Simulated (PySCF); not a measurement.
**Vertical ionisation of several complexes**

Computed with PySCF 2.14.0, r2SCAN, def2-SVP on the ligands and scalar-relativistic core potentials on the metal (def2; Stuttgart 1997 for actinides; CRENBL for Ra), no spin-orbit coupling, vacuum. One electron is taken off at the relaxed geometry; the lower of the one or two spin states computed is given. Charges are Mulliken's.

| compound | state | point group | M–first ligand (Å) | ionisation energy (eV) | −ε(HOMO) (eV) | state after | change of charge on M (e) | spin on M after (e) |
| --- | --- | --- | --- | --- | --- | --- | --- | --- |
| Bi(CH3)2F3 | singlet | D3h | 2.231 | 10.50 | 7.66 | doublet | 0.09 | 0.00 |
| TaF4 | doublet | D2d | 1.875 | 9.14 | 5.82 | singlet | 0.54 | 0.00 |
| TlI3 | singlet | D3h | 2.736 | 9.26 | 7.01 | doublet | 0.03 | -0.06 |
| ThO2(CO)5 | singlet | D5h | 1.933 | 6.96 | 4.56 | doublet | 0.51 | 0.29 |
| OsO2(H2O)3 | singlet | D3h | 1.733 | 6.35 | 3.23 | doublet | 0.52 | 1.15 |

(1) What follows for compound Tl(OH)3, state singlet, point group nearly Cs, M–first ligand (Å) 2.092?

One start shape was tried for each compound. Distances are means of the shortest metal–ligand contacts. Small gap, closed shell not tested for a spin-broken solution: ThO2(CO)5. Open shells may have lower solutions than those found. Not shown here to be minima: Bi(CH3)2F3, TaF4, TlI3, ThO2(CO)5, OsO2(H2O)3, Tl(OH)3. Where the spin on M lies well between 0 and 1 the hole is shared, which such functionals overdo.

## Answers

(1) ionisation energy (eV): 10.11, −ε(HOMO) (eV): 6.87, state after: doublet, change of charge on M (e): 0.26, spin on M after (e): -0.06.

Cost: 18 timed runs behind this (inputs of 4 to 13 atoms) needed 1.6 s to 4.4 min of wall time each (median 38 s), on 2 to 4 threads of various AMD EPYC and Arm Neoverse processors. The hosts were shared, so the times are rough.
